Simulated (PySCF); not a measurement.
Basis-set dependence of population analyses: `ClC1=CC[SiH2][SiH2]1`

Species: C₃H₇ClSi₂.
Structure used (PBE0-D3(BJ)/def2-SVP), in Å, numbered top down from 1:
```
atom  x, y, z in Å
Cl1    2.579   -0.859   -0.205
C2     1.107   -0.125    0.369
C3    -0.070   -0.764    0.244
C4    -1.378   -0.195    0.715
Si5   -1.146    1.545    1.487
Si6    1.167    1.584    1.166
H7    -0.086   -1.757   -0.226
H8    -2.091   -0.147   -0.127
H9    -1.842   -0.877    1.449
H10   -1.907    2.586    0.731
H11   -1.586    1.574    2.915
H12    2.015    1.578    2.396
H13    1.704    2.605    0.218
```

PBE0 throughout (PySCF), one geometry, spherical d and f functions. Isolated species at its PBE0-D3(BJ)/def2-SVP geometry, gas phase. The first 7 of 10 kinds of atom are listed.

Mulliken charges (e):

```json
{"basis": "STO-3G", "functions": "49", "Cl1": "-0.141", "C2": "-0.158", "C3": "-0.086", "C4": "-0.303", "Si5": "+0.429", "Si6": "+0.438", "H7": "+0.087"}
{"basis": "6-31G", "functions": "80", "Cl1": "+0.087", "C2": "-0.568", "C3": "-0.010", "C4": "-0.690", "Si5": "+0.415", "Si6": "+0.493", "H7": "+0.192"}
{"basis": "pcSseg-0", "functions": "80", "Cl1": "+0.043", "C2": "-0.702", "C3": "-0.036", "C4": "-1.019", "Si5": "+0.421", "Si6": "+0.489", "H7": "+0.250"}
{"basis": "6-31G*", "functions": "110", "Cl1": "-0.009", "C2": "-0.296", "C3": "-0.097", "C4": "-0.597", "Si5": "+0.268", "Si6": "+0.299", "H7": "+0.192"}
{"basis": "cc-pVDZ", "functions": "131", "Cl1": "-0.071", "C2": "-0.268", "C3": "+0.023", "C4": "-0.172", "Si5": "+0.154", "Si6": "+0.253", "H7": "+0.032"}
{"basis": "def2-SVP", "functions": "131", "Cl1": "-0.106", "C2": "-0.267", "C3": "+0.007", "C4": "-0.283", "Si5": "+0.253", "Si6": "+0.325", "H7": "+0.049"}
{"basis": "aug-cc-pVDZ", "functions": "213", "Cl1": "-0.253", "C2": "-0.691", "C3": "+1.256", "C4": "+0.037", "Si5": "-0.456", "Si6": "-0.632", "H7": "-0.488"}
{"basis": "6-311+G(2d,p)", "functions": "228", "Cl1": "+0.059", "C2": "+0.109", "C3": "-0.177", "C4": "-0.731", "Si5": "+0.292", "Si6": "+0.144", "H7": "+0.136"}
{"basis": "def2-TZVP", "functions": "246", "Cl1": "-0.120", "C2": "-0.013", "C3": "-0.179", "C4": "-0.293", "Si5": "+0.096", "Si6": "+0.123", "H7": "+0.130"}
{"basis": "cc-pVTZ", "functions": "290", "Cl1": "-0.124", "C2": "-0.102", "C3": "-0.110", "C4": "-0.244", "Si5": "+0.128", "Si6": "+0.177", "H7": "+0.133"}
{"basis": "IGLO-III", "functions": "307", "Cl1": "+0.017", "C2": "-0.248", "C3": "+0.018", "C4": "-0.528", "Si5": "+0.538", "Si6": "+0.498", "H7": "+0.076"}
```

IAO charges (e):

```csv
basis,functions,Cl1,C2,C3,C4,Si5,Si6,H7
STO-3G,49,-0.043,-0.305,-0.135,-0.508,+0.506,+0.491,+0.137
6-31G,80,-0.047,-0.266,-0.121,-0.513,+0.340,+0.344,+0.162
pcSseg-0,80,-0.032,-0.284,-0.117,-0.526,+0.321,+0.329,+0.161
6-31G*,110,-0.045,-0.287,-0.114,-0.523,+0.428,+0.433,+0.155
cc-pVDZ,131,-0.042,-0.280,-0.122,-0.522,+0.424,+0.427,+0.156
def2-SVP,131,-0.033,-0.284,-0.119,-0.521,+0.433,+0.435,+0.152
aug-cc-pVDZ,213,-0.047,-0.280,-0.127,-0.527,+0.427,+0.430,+0.159
"6-311+G(2d,p)",228,-0.043,-0.293,-0.124,-0.537,+0.449,+0.452,+0.159
def2-TZVP,246,-0.039,-0.296,-0.123,-0.540,+0.455,+0.458,+0.158
cc-pVTZ,290,-0.042,-0.290,-0.124,-0.537,+0.444,+0.447,+0.159
IGLO-III,307,-0.037,-0.295,-0.126,-0.540,+0.453,+0.456,+0.159
```

Q: Which scheme is steadiest as the basis changes?

A: Largest range over the bases for any column: IAO 0.18 e, Mulliken 1.44 e. IAO charges move least and Mulliken charges most, counted in e. Without the minimal STO-3G basis the ranges are IAO 0.13, Mulliken 1.44 e.

Q: How much do the charges still move between the two largest bases, cc-pVTZ and IGLO-III?

A: At most, over all atoms: Mulliken 0.410 e, IAO 0.009 e.

Q: What do the same runs give for the total energy, the frontier levels and the dipole moment?

A: 
```csv
basis,energy (Eh),HOMO (eV),LUMO (eV),μ (D)
STO-3G,-1144.1030,-5.06,3.15,2.86
6-31G,-1157.0020,-7.12,-0.18,2.33
pcSseg-0,-1155.6824,-7.36,-0.54,2.31
6-31G*,-1157.1013,-7.10,-0.33,2.14
cc-pVDZ,-1157.1670,-7.16,-0.46,1.99
def2-SVP,-1156.7476,-7.16,-0.52,1.88
aug-cc-pVDZ,-1157.1775,-7.25,-0.68,2.06
"6-311+G(2d,p)",-1157.2214,-7.27,-0.73,2.06
def2-TZVP,-1157.2335,-7.25,-0.67,1.98
cc-pVTZ,-1157.2422,-7.25,-0.63,2.01
IGLO-III,-1157.2314,-7.21,-0.66,1.85
```

The dipole is fixed by the density alone, so its range of 1.01 D shows that the density itself changes with the basis, not only its division among atoms.

Run times: 11 timed runs behind this (inputs of 13 atoms) took 3.3 to 34 s of wall time each (median 10 s), on one thread of Intel Xeon 6975P-C. Of these: PBE0/STO-3G NMR shielding, 3.3 s; PBE0/6-31G NMR shielding, 6.5 s; PBE0/def2-SVP NMR shielding, 8.8 s; PBE0/aug-cc-pVDZ NMR shielding, 21 s; PBE0/def2-TZVP NMR shielding, 25 s; PBE0/IGLO-III NMR shielding, 34 s. Each time covers all that its run computed. The hosts were shared with other jobs.
